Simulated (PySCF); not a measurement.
**Spinor energies of Es⁸⁷⁺ (einsteinium, charge +87)**

Start: [Ne] 3s2. Calculated with PySCF 2.14 in an uncontracted even-tempered set (17 s from 39 bohr⁻², ratio 2.4; 15 p from 51 bohr⁻², ratio 2.4; 4 d from 160 bohr⁻², ratio 2.6; 4 f from 240 bohr⁻², ratio 2.6): generalised Hartree-Fock with the X2C-1e Hamiltonian and a Gaussian nucleus; one run each with spin-orbit coupling (SO) switched off, then screened by Boettger's factors.

```tsv
spinor shell	electrons	ε, spin-free (eV)	ε, screened SO (eV)	weight of nominal j (screened SO)	rms radius, screened SO (bohr)
1s1/2	2	-148585.0	-148490.6	1.000	0.0136
2s1/2	2	-35740.5	-35716.6	1.000	0.0544
2p1/2	2	-30629.7	-34905.1	1.000	0.0452
3s1/2	2	-14482.9	-14478.5	1.000	0.132
```

Q: Where does 2p3/2 lie, and what is the 2p spin-orbit splitting (screened SO)?

A: At -29218.7 eV, 5686.4 eV above 2p1/2.

```
   quantity     spin-free   screened SO
E (hartree)  -22573.66467  -22683.89720
        M_J             0             0
       ⟨J²⟩         0.000         0.000
       ⟨L²⟩         0.000         0.140
       ⟨S²⟩         0.000         0.140
```

Breit and QED terms are absent; they matter most for the inner s and p1/2 levels.

Densities and radii are taken from the X2C orbitals without a picture-change correction, which distorts them close to the nucleus.

Without spin-orbit coupling the j labels of p, d and f shells carry no meaning; the spin-free column gives the mean over the occupied spinors of each nl shell.
